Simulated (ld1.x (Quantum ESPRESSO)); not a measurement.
Scattering properties, PAW potential for protactinium (Pa)

Pa (Z = 91), PAW, made with ld1.x (Quantum ESPRESSO) 7.5 (PW91, scalar-relativistic). Core [Xe] 4f14 5d10, reference 5f2 6s2 6p6 6d2 7s1 7p0. Waves: 6s (bound): rcut 1.90, rcutus 2.20 bohr; 7s (bound): rcut 1.90, rcutus 2.20 bohr; 6p (bound): rcut 2.65, rcutus 3.30 bohr; 7p (bound, empty): rcut 2.65, rcutus 3.30 bohr; 6d (bound): rcut 3.15, rcutus 3.80 bohr; 6d channel at 1.6 Ry: rcut 3.15, rcutus 3.80 bohr; 5f (bound): rcut 1.60, rcutus 1.80 bohr; 5f channel at 5.05 Ry: rcut 1.60, rcutus 1.80 bohr. Local part: all-electron potential smoothed inside 1.40 bohr (lloc = -2). Core correction: Bessel-smoothed model core inside 1.80 bohr. Augmentation charge: PSQ, inside the norm-conserving radii.

The phase is arctan(r·u′/u) with u = r·R(r), unwrapped; energies in Ry, scanned from -5 to 5 Ry. A pole is an energy at which the radial function vanishes at the test radius. The pseudo phase is shifted by a multiple of π to meet the all-electron one at the reference energy, and phase errors are pseudo minus all-electron; the curves can meet again beyond the range given. Levels narrower than the energy grid can be missing from the lists of poles.

Q: For each channel, where are the poles, and over which energies does the pseudopotential scatter like the atom?

A:

```csv
channel,radius (bohr),reference energy (Ry),"poles, all-electron","poles, pseudo",unbroken range about the reference energy with phases within 0.05 rad,phase error 1 Ry above the reference energy (rad)
s,4.09,-0.29,"-3.29, 0.54, 4.43","-3.29, 0.54, 1.77, 4.49",below 1.5,-0.001
p,4.09,-0.08,"-1.56, 1.48","-1.56, -1.29, 0.89, 3.98",-1.1 to 0.1,-0.153
d,4.09,-0.14,"0.18, 3.05","0.17, 2.79, 4.49",below 2.9,-0.006
f,4.09,-0.12,"-0.08, 2.04","-0.08, 2.05",below 3.5,+0.020
```

The ghost test of this file was not conclusive. Its overlap operator is not positive definite in a basis up to 400 Ry (lowest eigenvalue p -0.32), so the file is unfit for use: the generalised eigenproblem breaks down once the basis is large enough, and its test numbers describe a broken file.

Phases in the f channel:

```
E (Ry)  all-electron  pseudo
 -5.00         1.464   1.464
 -4.74         1.462   1.462
 -4.48         1.459   1.459
 -4.22         1.456   1.456
 -3.96         1.452   1.452
 -3.70         1.448   1.448
 -3.44         1.444   1.444
 -3.18         1.440   1.440
 -2.92         1.434   1.434
 -2.66         1.429   1.429
 -2.40         1.422   1.422
 -2.14         1.414   1.414
 -1.88         1.405   1.405
 -1.62         1.394   1.394
 -1.36         1.381   1.381
 -1.10         1.364   1.364
 -0.84         1.341   1.341
 -0.58         1.305   1.305
 -0.32         1.223   1.223
 -0.06        -1.670  -1.669
  0.20        -1.903  -1.903
  0.46        -2.075  -2.073
  0.72        -2.506  -2.497
  0.98        -3.676  -3.656
  1.24        -4.330  -4.323
  1.50        -4.541  -4.537
  1.76        -4.643  -4.640
  2.02        -4.708  -4.706
  2.28        -4.761  -4.759
  2.54        -4.815  -4.812
  2.80        -4.882  -4.878
  3.06        -4.994  -4.987
  3.32        -5.284  -5.263
  3.58        -6.496  -6.441
  3.84        -7.407  -7.398
  4.10        -7.624  -7.622
  4.36        -7.714  -7.714
  4.62        -7.766  -7.765
  4.88        -7.801  -7.800
```

Cost: the calculation behind this needed 10 s of wall time on one thread (processor not recorded).
